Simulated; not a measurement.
`[OH][GeH2][CH2][SiH3]` → `CO[SiH2][GeH3]`  (isomerisation)

Isolated molecules relaxed with PBE0-D4/def2-TZVP; ΔE leaves out vibrations. CCSD(T)/CBS adds triple-zeta CCSD(T) − MP2 to the extrapolated MP2 energy (def2 sets, frozen cores). Functionals use def2-TZVPP. For Ge outer-core shells are correlated without core-valence functions, which leaves a few kJ/mol of doubt a bond. Scalar relativity is left out up to krypton. One conformer a species, not always the lowest.

```csv
level,ΔE (kJ/mol)
ωB97X-V,12.9
ωB97M-V,16.2
B2PLYP,13.3
PBE,6.0
MP2/def2-TZVPP,31.7
CCSD(T)/def2-TZVPP,21.4
MP2/def2-QZVPP,30.8
CCSD/CBS(def2),18.0
```

**Question.** What does CCSD(T)/CBS give? (An estimate is asked.)

**Answer.** The program gave: +20.2 kJ/mol. The listed levels differ from it by -7.3, -4.0, -6.9, -14.2, 11.5, 1.2, 10.6, -2.2 kJ/mol.

Largest T1 diagnostic among the species: 0.012.

In def2-TZVPP, CCSD(T) changes the Hartree–Fock value by +14.5 kJ/mol (the triples alone add +2.2 kJ/mol) and MP2 changes it by +24.8 kJ/mol.

CCSD(T)/CBS has its own doubt, a few kJ/mol and more with outer-core shells, so smaller differences from it don't rank the levels.

Wall times of runs on species here (12 atoms): PBE0-D4/def2-TZVPP single point (2 runs), 1.4 to 3.7 s each; PBE0-D4/def2-TZVP vibrational analysis, 2.8 min. They ran on 4 threads of AMD EPYC 9R45 or Arm Neoverse V1. The hosts were shared, so the times are rough. The program was a development build.
